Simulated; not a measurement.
Which method gave which barrier?

Saddle point of CH₁₆O₂Si₄, singlet (CH₁₂Si₄ ([CH3][Si]([SiH3])([SiH3])[SiH3]) + H₂O + H₂O → CH₁₀Si₃ ([CH3][SiH]([SiH3])[SiH3]) + SiH₄O ([OH][SiH3]) + H₂O; bonds formed: Si1–H8, Si2–O9; bonds broken: Si1–Si2, H8–O9), PBE0-D4/def2-TZVP structure:

Si1  (-0.428, -0.160, -0.558)
Si2  (-0.256, 0.144, 2.004)
Si3  (1.170, -1.873, -0.620)
Si4  (-2.604, -1.024, -0.581)
C5  (-0.150, 1.050, -1.985)
H6  (2.183, 1.597, 0.660)
O7  (2.642, 1.067, -0.005)
H8  (-0.065, 1.193, 0.594)
O9  (0.416, 1.919, 1.536)
H10  (1.003, -0.166, 2.722)
H11  (-0.793, -1.252, 1.750)
H12  (-1.367, 0.726, 2.804)
H13  (0.525, -3.182, -0.920)
H14  (1.883, -2.005, 0.677)
H15  (2.159, -1.587, -1.694)
H16  (-3.109, -1.066, -1.983)
H17  (-3.535, -0.171, 0.210)
H18  (-2.644, -2.403, -0.027)
H19  (0.867, 1.444, -1.935)
H20  (-0.277, 0.535, -2.940)
H21  (-0.858, 1.881, -1.952)
H22  (3.403, 0.691, 0.442)
H23  (-0.165, 2.644, 1.800)
(Å)

Computed with an electronic-structure code (basis: def2-TZVPP, with def2-QZVPP for the basis limit); correlated methods freeze the cores. Extrapolation: Hartree–Fock as exp(−7.88 √X), correlation as X^−2.97. Four methods, as single points on the PBE0-D4 structures, gave these electronic barriers from the start structure: 1.750, 1.965, 2.148, 2.954 eV.

(1) The methods were, in alphabetical order, CCSD(T), HF, PBE-D4, PBE0-D4. Which gave which? (A judgement: the text doesn't fix the answer.)

No T1 diagnostic of these runs exceeds 0.014.

## Answers

(1) The calculation gives: PBE-D4 1.750; PBE0-D4 1.965; CCSD(T) 2.148; HF 2.954 eV. For comparison, CCSD(T) at an estimated basis limit (MP2 extrapolated from triple and quadruple zeta, plus CCSD(T) − MP2 in triple zeta) gives 2.105 eV.

Labels in which every atom is bracketed show which atoms are joined, not bond orders.

For scale, one of the runs: CCSD(T)/def2-TZVPP, 485 basis functions, launched by `dft run in.yaml --threads 4 --pin off --events-out ev --progress --plain --max-ram 66560MiB --backend cuda --devices 0, --max-vram 37GiB`. Time: 7.5 min of wall clock on 4 CPU threads of an AMD EPYC 7R13 and a share of one NVIDIA H100; the host was shared. Peak host memory: 2.2 GiB.
